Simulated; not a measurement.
Reactions of H$_{6}$O$_{2}$Si$_{2}$Zn (`[SiH3][O][Zn][O][SiH3]`).

Calculated with an electronic-structure code (gas phase, PBE0-D4/def2-TZVP geometries, no zero-point term in ΔE). CBS: MP2 limit from def2 TZ/QZ plus the TZ coupled-cluster correction, frozen cores. This one scheme is used for every species, atoms too. Open shells (•) are unrestricted, without spin–orbit coupling. Spin–orbit coupling would lower the free atoms: a little for O, Si. For Ga outer-core shells are correlated without core-valence functions, so the limit isn't a true one: a few kJ/mol of doubt a bond, and 10 to 20 or more in all where bonds break to atoms. Scalar relativity is left out up to krypton. One conformer a species, not always the lowest.

(1) Order these by ΔE at CCSD(T)/CBS, lowest first. (Best estimate.)
A. `[SiH3][O][Zn][O][SiH3]` + `CN[SiH2]O` → `CN([SiH3])[SiH2]O` + `[OH][Zn][O][SiH3]`
B. `[SiH3][O][Zn][O][SiH3]` + HCl → `[SiH3][O][Zn][Cl]` + silanol
C. `[SiH3][O][Zn][O][SiH3]` + `C[O][Ga]([OH])[SH]` → `C[O][Ga]([SH])[O][SiH3]` + `[OH][Zn][O][SiH3]`
D. `[SiH3][O][Zn][O][SiH3]` + `C=CCC` → `CC/C=C/[SiH3]` + `[OH][Zn][O][SiH3]`
E. `[SiH3][O][Zn][O][SiH3]` → 6 H• + 2 O• + 2 Si• + Zn (atom)
F. `[SiH3][O][Zn][O][SiH3]` + `O[SiH](O)S` → `O[SiH](O)S[SiH3]` + `[OH][Zn][O][SiH3]`
G. `[SiH3][O][Zn][O][SiH3]` + `OB(O)F` → `OB(F)O[SiH3]` + `[OH][Zn][O][SiH3]`

Largest T1 diagnostic: 0.017, for Zn (atom).

Results:

(1) B (-72.7 kJ/mol), C (+7.3 kJ/mol), G (+18.3 kJ/mol), F (+41.8 kJ/mol), A (+54.0 kJ/mol), D (+103.7 kJ/mol), E (+3498.3 kJ/mol).

Wall-clock times of runs on species here (2 to 15 atoms): PBE0-D4/def2-TZVP relaxation (15 runs), 0.65 s to 2.3 min each on 2 to 4 threads, plus one NVIDIA H100 GPU for 4 of the runs; PBE0-D4/def2-TZVP vibrational analysis (11 runs), 1.5 s to 4.2 min each on 2 to 4 threads, plus one NVIDIA H100 GPU for one of the runs. They ran on various AMD EPYC and Arm Neoverse processors (where recorded). Some hosts and some GPUs were shared, so the times are rough. The program was a development build.
